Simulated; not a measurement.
Molecule: MgCl, net charge 1, singlet state. 
Geometry from a B3LYP-D3(BJ)/def2-TZVP optimisation:
```
Mg
Cl 1 2.1176
```
Charge +1, spin multiplicity 1.

Property: vertical triplet-singlet gap (E(triplet) - E(singlet); each state is the SCF solution reached for its spin), in kcal/mol. Correlated levels leave the core frozen; radicals and triplets are spin-unrestricted; no spin-orbit term is included. Non-relativistic. Basis-set limits of correlation are two-point, X^-3; Hartree-Fock from the larger set.

CCSD(T)/CBS(def2-TZVPPD,def2-QZVPPD) gives 86.5 kcal/mol.

### Question
Another calculation gave 75.3 kcal/mol. Which level was it?
(A) BHLYP/def2-TZVPD
(B) SVWN5/def2-TZVPD
(C) B2PLYP/def2-TZVPD
(D) wB97X-V/def2-TZVPD

### Answer
A, BHLYP/def2-TZVPD. The others give 85.7 (SVWN5), 80.3 (B2PLYP), 82.8 (wB97X-V) kcal/mol.
